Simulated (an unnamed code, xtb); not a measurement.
# C4H3NO2S: 10 structures ranked

10 gas-phase structures of C4H3NO2S, from a drawn sample of its isomers (lower ones may exist). Each was relaxed with GFN2-xTB:

A. `O=COc1cnsc1`, a singlet
B. `c1nc2c(o1)SCO2`, a singlet
C. `O=C(O)c1ccsn1`, a singlet
D. `O=COc1ccsn1`, a singlet
E. `O=COc1nccs1`, a singlet
F. `O=Cc1ncc(O)s1`, a singlet
G. `O=COc1cncs1`, a singlet
H. `O=COc1ccns1`, a singlet
I. `O=C(O)c1cnsc1`, a singlet
J. `O=C1C=NSC(O)=C1`, a singlet

Task: Which do you expect lowest at r2SCAN-D4/def2-SVP, and how would the others follow?

Result: Calculated order at r2SCAN-D4/def2-SVP: I (0.0), C (1.9), E (14.7), D (16.4), G (18.1), F (18.5), A (21.2), H (22.0), J (31.4), B (46.8) kcal/mol. Less than 1 kcal/mol parts G and F; A and H, so the order within those pairs means little.

Energies above the lowest of each column, in kcal/mol; the last columns are at B3LYP/def2-SVP geometries and were run for some of them only (a dash: not run or not comparable):

```tsv
structure	GFN2-xTB	HF/STO-3G	r2SCAN-D4/def2-SVP	B3LYP/def2-SVP	CCSD(T)/def2-SVP + ΔMP2/def2-TZVPP
I	0.0	11.7	0.0	0.0	0.0
C	2.1	14.8	1.9	1.9	1.9
E	5.9	11.8	14.7	13.6	–
D	6.0	18.7	16.4	14.9	–
G	6.6	14.5	18.1	16.8	–
F	15.9	25.1	18.5	–	–
A	8.2	21.2	21.2	–	–
H	8.9	18.4	22.0	–	–
J	23.3	41.9	31.4	–	–
B	8.4	0.0	46.8	–	–
```

CCSD(T)/def2-SVP + ΔMP2/def2-TZVPP puts I lowest of those it was run on; HF/STO-3G picks B. Some further structures that were screened fall inside this span and aren't listed. Flexible structures stand in one conformer each, not always the lowest. Frequencies (GFN2-xTB) were run for C, I alone. ΔMP2 is the change of the MP2 energy from the smaller to the larger basis.

Over these structures GFN2-xTB departs from r2SCAN-D4/def2-SVP by 6.7 kcal/mol on average once a common shift is removed. The r2SCAN-D4/def2-SVP energy: about 1.8 s on a shared host (unnamed code).

Hardware used for the timed runs behind this: 4 threads of Arm Neoverse V1. The machines were shared with other jobs. The unnamed code was a development build.
